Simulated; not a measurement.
Rn41+, 45 electrons, occupied as [Kr] 4d9 (the NIST ground configuration).

Calculated with a radial shooting solver on a logarithmic mesh with Libxc functionals: Dirac Kohn-Sham, PBE, spin-unpolarised, spherical densities, point nucleus; open shells are shared between the two j in proportion to 2j + 1.

Energy parts (eV):
part                       energy
total                  -614782.38
kinetic                 734989.95
electron-nucleus      -1484957.01
Hartree                 144731.69
exchange-correlation     -9547.01

Orbitals (lengths in bohr, moments of r in powers of bohr; r(max) is where P^2 peaks; r(90%) holds 90 % of the orbital's charge):
orbital  occ.  eigenvalue (eV)  r(90%)      <r^2>      <r>    r(max)  small-component weight
1s1/2       2        -100246.8  0.0277  0.0003148  0.01503  0.009113                1.09e-01
2s1/2       2        -19706.22  0.0984   0.004693  0.06249   0.05362                2.54e-02
2p1/2       2        -19021.63  0.0857   0.003278  0.05103   0.03890                2.55e-02
2p3/2       4        -16270.88  0.0982   0.004453  0.06046   0.04708                2.21e-02
3s1/2       2        -6167.594   0.238    0.02996   0.1615    0.1506                8.73e-03
3p1/2       2        -5862.582   0.230    0.02708   0.1522    0.1400                8.66e-03
3p3/2       4        -5230.581   0.252    0.03304   0.1687    0.1562                7.70e-03
3d3/2       4        -4743.201   0.227    0.02498   0.1461    0.1208                7.55e-03
3d5/2       6        -4610.850   0.233    0.02656   0.1511    0.1252                7.30e-03
4s1/2       2        -2644.435   0.474     0.1254   0.3336    0.3257                3.57e-03
4p1/2       2        -2509.907   0.474     0.1238   0.3302    0.3210                3.49e-03
4p3/2       4        -2317.937   0.510     0.1439   0.3565    0.3482                3.17e-03
4d3/2     3.6        -2105.417   0.505     0.1371   0.3459    0.3323                3.02e-03
4d5/2     5.4        -2066.131   0.515     0.1427   0.3532    0.3398                2.94e-03
5s1/2       0        -1448.949   0.819     0.3887   0.5900    0.6012                1.77e-03
5p1/2       0        -1386.103   0.830     0.3963   0.5945    0.6059                1.73e-03
5p3/2       0        -1309.278   0.876     0.4440   0.6295    0.6451                1.61e-03

The highest occupied level is 4d5/2 at -2066.1 eV. Summed over all electrons, <r^2> = 2.878 bohr^2, which gives a Langevin (diamagnetic) susceptibility term of -2.28 x 10^-6 cm^3/mol.

Cost: the calculation behind this took 0.16 s of wall time on one thread (processor not recorded).
